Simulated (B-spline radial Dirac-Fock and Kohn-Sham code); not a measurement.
Auger decay of the L1 hole in Rn⁴⁺

System: Rn⁴⁺, configuration [Xe] 4f14 5d10 6s2 6p2.

Input file task.json (cfg lists n, l and occupation; rrms is the nuclear radius in fm):

```json
{"items": [{
  "Z": 86,
  "q": 4,
  "cfg": [[1, 0, 2], [2, 0, 2], [2, 1, 6], [3, 0, 2], [3, 1, 6], [3, 2, 10], [4, 0, 2], [4, 1, 6], [4, 2, 10], [4, 3, 14], [5, 0, 2], [5, 1, 6], [5, 2, 10], [6, 0, 2], [6, 1, 2]],
  "A": 222,
  "rrms": 5.6915,
  "do": ["binding", "quiet", "decay"],
  "holes": ["K", "L1", "L2", "L3", "M1", "M2", "M3", "M4", "M5", "N1", "N2", "N3", "N4", "N5", "N6", "N7"]
}]}
```

Command: `python xray_run.py task.json out`

These are calculated numbers from a radial atomic solver; the model is independent-particle rates on relativistic LDA orbitals of the hole state (multipoles up to L = 3, Coulomb Auger matrix elements, transition energies from Dirac-Fock). Kinetic energies are configuration averages from the vacuum level; the two-hole energies are estimated from single-hole states.

| transition | kinetic energy (eV) | width (meV) | share (%) |
| --- | --- | --- | --- |
| L1-L3M4 | 248.9 | 3440 | 25.8 |
| L1-L3M5 | 386.4 | 4330 | 32.5 |
| L1-L2N6 | 401.2 | 202 | 1.5 |
| L1-L2N7 | 408.6 | 269 | 2.0 |
| L1-L3N1 | 2240.8 | 252 | 1.9 |
| L1-L3N2 | 2382.9 | 103 | 0.8 |
| L1-L3N3 | 2545.7 | 133 | 1.0 |
| L1-L3N4 | 2777.0 | 466 | 3.5 |
| L1-L3N5 | 2808.6 | 562 | 4.2 |
| L1-L3N6 | 3119.7 | 349 | 2.6 |
| L1-L3N7 | 3127.1 | 427 | 3.2 |
| L1-M1M2 | 9286.9 | 150 | 1.1 |
| L1-M1M3 | 9912.8 | 232 | 1.7 |
| L1-M1M4 | 10419.1 | 176 | 1.3 |
| L1-M1M5 | 10548.6 | 219 | 1.6 |
| L1-M4M5 | 12006.5 | 306 | 2.3 |

Coster-Kronig rates are the weakest part of this model and often come out 1.5 to 2.5 times too large. The listed channels hold 87 % of the non-radiative rate. Summed by principal shells, of 13.3 eV in all: LLM 58.3 %, LLN 22.0 %, LMM 10.3 %, LMN 4.3 %, LLO 3.4 %, LMO 0.7 %.
